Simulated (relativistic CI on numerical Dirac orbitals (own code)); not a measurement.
Level scheme of At XXIX

These numbers are calculated, not measured: Dirac-Coulomb-Breit CI, separate exchange-only KLI orbitals for each configuration, model QED, unscaled Slater integrals (own radial code, finite nucleus).

CI space (outside the closed core [Ar] 3d10): 4s²4p⁶4d¹⁰4f¹¹, 4s²4p⁶4d¹⁰4f¹⁰5s, 4s²4p⁶4d¹⁰4f⁹5s², 4s²4p⁶4d⁹4f¹², 4s²4p⁶4d¹⁰4f¹⁰5p, 4s²4p⁶4d⁸4f¹³, 4s²4p⁶4d¹⁰4f¹⁰5d, 4s²4p⁵4d¹⁰4f¹², 4s²4p⁶4d¹⁰4f¹⁰6s, 4s²4p⁴4d¹⁰4f¹³, 4p⁶4d¹⁰4f¹³, 4s4p⁶4d⁹4f¹³, 4s4p⁶4d¹⁰4f¹¹5s, 4s4p⁶4d¹⁰4f¹¹6s. Levels of other configurations are missing.

The lowest level is 4s²4p⁶4d¹⁰4f¹¹ ⁴I°15/2, with 89 % of that term; Hund's rules for 4s²4p⁶4d¹⁰4f¹¹ give ⁴I° with J = 15/2, in agreement.

```csv
No.,Configuration,Term,J,E (cm⁻¹),%,Next component (%),Landé g
1,4s²4p⁶4d¹⁰4f¹¹,⁴I°,15/2,0,89,11 ²K°,1.181
2,4s²4p⁶4d¹⁰4f¹¹,²G°,9/2,30820,42,36 ⁴F°,1.140
3,4s²4p⁶4d¹⁰4f¹¹,²H°,11/2,38140,55,24 ⁴G°,1.105
4,4s²4p⁶4d¹⁰4f¹¹,²P°,3/2,47564,37,30 ²D°,1.260
5,4s²4p⁶4d¹⁰4f¹¹,⁴I°,13/2,48934,97,3 ²K°,1.098
6,4s²4p⁶4d¹⁰4f¹¹,²H°,9/2,74771,33,33 ⁴F°,0.995
7,4s²4p⁶4d¹⁰4f¹¹,²D°,5/2,75945,51,36 ⁴F°,1.124
8,4s²4p⁶4d¹⁰4f¹¹,⁴G°,11/2,82984,49,45 ⁴I°,1.120
9,4s²4p⁶4d¹⁰4f¹¹,⁴F°,7/2,84853,82,11 ²G°,1.194
10,4s²4p⁶4d¹⁰4f¹¹,⁴S°,3/2,89901,47,27 ⁴F°,1.263
11,4s²4p⁶4d¹⁰4f¹¹,²G°,7/2,93489,36,30 ⁴G°,1.025
12,4s²4p⁶4d¹⁰4f¹¹,²K°,15/2,97255,76,14 ²L°,1.060
13,4s²4p⁶4d¹⁰4f¹¹,⁴G°,9/2,102465,62,18 ⁴F°,1.162
14,4s²4p⁶4d¹⁰4f¹¹,²D°,5/2,114560,44,26 ⁴D°,1.168
15,4s²4p⁶4d¹⁰4f¹¹,²P°,1/2,115810,86,14 ⁴D°,0.568
16,4s²4p⁶4d¹⁰4f¹¹,²H°,11/2,116871,50,36 ⁴I°,1.067
17,4s²4p⁶4d¹⁰4f¹¹,²K°,13/2,121842,55,45 ²I°,0.995
18,4s²4p⁶4d¹⁰4f¹¹,⁴F°,3/2,127376,30,24 ²D°,0.973
19,4s²4p⁶4d¹⁰4f¹¹,⁴I°,9/2,128878,42,27 ⁴G°,0.976
20,4s²4p⁶4d¹⁰4f¹¹,⁴G°,5/2,130827,46,21 ²F°,0.844
21,4s²4p⁶4d¹⁰4f¹¹,⁴D°,7/2,132974,74,12 ²G°,1.318
22,4s²4p⁶4d¹⁰4f¹¹,²I°,11/2,133585,55,34 ²H°,1.009
23,4s²4p⁶4d¹⁰4f¹¹,²L°,17/2,138102,100,,1.055
24,4s²4p⁶4d¹⁰4f¹¹,⁴G°,7/2,152174,47,43 ²G°,0.971
25,4s²4p⁶4d¹⁰4f¹¹,²D°,5/2,154189,45,31 ⁴F°,1.020
26,4s²4p⁶4d¹⁰4f¹¹,⁴D°,3/2,160511,31,25 ²P°,1.108
27,4s²4p⁶4d¹⁰4f¹¹,²H°,9/2,161058,80,19 ²G°,0.947
28,4s²4p⁶4d¹⁰4f¹¹,²I°,13/2,166313,55,42 ²K°,1.013
29,4s²4p⁶4d¹⁰4f¹¹,²D°,3/2,180394,41,22 ⁴D°,0.998
30,4s²4p⁶4d¹⁰4f¹¹,²L°,15/2,186085,86,14 ²K°,0.955
31,4s²4p⁶4d¹⁰4f¹¹,²H°,9/2,186318,49,23 ²G°,0.944
32,4s²4p⁶4d¹⁰4f¹¹,⁴D°,5/2,188622,45,26 ²D°,1.126
33,4s²4p⁶4d¹⁰4f¹¹,⁴D°,1/2,190293,86,14 ²P°,0.087
34,4s²4p⁶4d¹⁰4f¹¹,²F°,7/2,192802,56,18 ⁴G°,1.122
35,4s²4p⁶4d¹⁰4f¹¹,²H°,11/2,195904,54,42 ²I°,1.023
36,4s²4p⁶4d¹⁰4f¹¹,²G°,7/2,205379,82,18 ²F°,0.931
37,4s²4p⁶4d¹⁰4f¹¹,²D°,3/2,235971,61,22 ⁴D°,0.908
38,4s²4p⁶4d¹⁰4f¹¹,²F°,5/2,240143,73,16 ²D°,0.910
39,4s²4p⁶4d¹⁰4f¹¹,²G°,9/2,240657,84,13 ²H°,1.081
40,4s²4p⁶4d¹⁰4f¹¹,²F°,5/2,289556,88,5 ⁴G°,0.866
41,4s²4p⁶4d¹⁰4f¹¹,²F°,7/2,312757,91,7 ²G°,1.127
42,4f¹⁰(5I)5s,⁶I,17/2,933315,75,22 ⁴K,1.257
43,4f¹⁰(5I)5s,⁴I,15/2,951165,41,29 ⁶I,1.165
44,4f¹⁰(3G)5s,⁴G,11/2,979206,42,32 ⁶F,1.287
45,4f¹⁰(5I)5s,⁶I,15/2,986499,59,27 ⁴I,1.199
```

Energies count from the lowest computed level; ° marks odd parity. Percentages are summed over parent terms; the parents shown are those of the largest component, closed shells are left out there.

The mean weight of the leading LS term, summed over parents, in these 45 levels is 60 %, and that of the leading jj configuration (from the same eigenvectors) 83 %, so jj coupling describes them better and the LS labels are nominal.

At this charge energies of transitions that change n are usually good to better than 1 %, and those within a shell (Δn = 0) to a few per cent. Terms inside the open d or f shell come out 10 to 20 % too wide with unscaled integrals.

LS names give the leading component of a level, which can be under half, so a name can repeat, a term be missing and a line seem to break the LS rules.

Timing: the calculation behind this took 1.4 s of wall time on one thread (processor not recorded).
